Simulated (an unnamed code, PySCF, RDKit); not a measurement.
The same groups moved round the core (benzothiophene chloro+silyl). All species are isolated molecules in the gas phase. Strings in code marks are SMILES.

Quantity: electronic energy of isomers of C8H7ClSSi relative to `[SiH3]c1cc2c(Cl)cccc2s1`, in kJ/mol. The restricted reference of `[SiH3]c1c(Cl)ccc2sccc12`, `[SiH3]c1cc(Cl)c2ccsc2c1`, `[SiH3]c1cc(Cl)cc2ccsc12`, `[SiH3]c1cc2c(Cl)cccc2s1`, `[SiH3]c1cc2cc(Cl)ccc2s1`, `[SiH3]c1cc2ccc(Cl)cc2s1`, `[SiH3]c1cc2ccsc2cc1Cl`, `[SiH3]c1cc2sccc2cc1Cl` and `[SiH3]c1ccc(Cl)c2ccsc12` is unstable towards unrestricted orbitals. Force-field values (RDKit) are differences of steric energies, which aren't made for comparing isomers with other bonds.

Level 1: frozen-core MP2/cc-pVDZ // PBE0-D3(BJ)/def2-SVP (unnamed code)
Level 2: B3LYP/3-21G // PBE0-D3(BJ)/def2-SVP (PySCF)
Level 3: HF/STO-3G // PBE0-D3(BJ)/def2-SVP (PySCF)
Level 4: MMFF94, relaxed from the DFT geometry (RDKit)

| species | level 1 | level 2 | level 3 | level 4 |
|---|---|---|---|---|
| `[SiH3]c1cc2cc(Cl)ccc2s1` | 3.40 | ? | -0.50 | -40.70 |
| `[SiH3]c1cc2sccc2cc1Cl` | 10.02 | ? | 5.99 | -56.3 |
| `[SiH3]c1ccc(Cl)c2ccsc12` | 7.71 | ? | 11.05 | 0.46 |
| `[SiH3]c1cc2ccsc2cc1Cl` | 10.73 | ? | ? | -62.0 |
| `[SiH3]c1cc(Cl)c2ccsc2c1` | 11.07 | 14.61 | 11.02 | 10.16 |
| `[SiH3]c1c(Cl)ccc2sccc12` | ? | 14.60 | 9.87 | -66.1 |
| `[SiH3]c1cc(Cl)cc2ccsc12` | 11.28 | 13.57 | 9.30 | -47.3 |
| `[SiH3]c1cc2ccc(Cl)cc2s1` | ? | 2.19 | -0.09 | -47.0 |

Some entries are withheld; supply them.


- `[SiH3]c1cc2cc(Cl)ccc2s1`, level 2: 1.95
- `[SiH3]c1cc2sccc2cc1Cl`, level 2: 10.48
- `[SiH3]c1ccc(Cl)c2ccsc12`, level 2: 11.88
- `[SiH3]c1cc2ccsc2cc1Cl`, level 2: 11.57
- `[SiH3]c1cc2ccsc2cc1Cl`, level 3: 6.61
- `[SiH3]c1c(Cl)ccc2sccc12`, level 1: 12.55
- `[SiH3]c1cc2ccc(Cl)cc2s1`, level 1: 3.15
